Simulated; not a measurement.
Task: Neutral nobelium: order these configurations by energy. All-electron calculation, non-relativistic Kohn-Sham, PBE, spin-polarised, spherical densities, point nucleus. Program: a radial shooting solver on a logarithmic mesh with Libxc functionals. Open shells are filled with parallel spins first. [Rn] 5f13 6d1 7s2; [Rn] 5f13 7s2 7p1; [Rn] 5f14 6d1 7s1; [Rn] 5f14 7s1 7p1; [Rn] 5f14 7s2.

Result: From the lowest, in eV above it: [Rn] 5f14 7s2 0.000; [Rn] 5f14 6d1 7s1 1.081; [Rn] 5f14 7s1 7p1 1.644; [Rn] 5f13 6d1 7s2 15.700; [Rn] 5f13 7s2 7p1 18.307.

Cost: 5 timed runs behind this needed 0.27 to 3.4 s of wall time each (median 0.29 s), on one thread (processor not recorded).
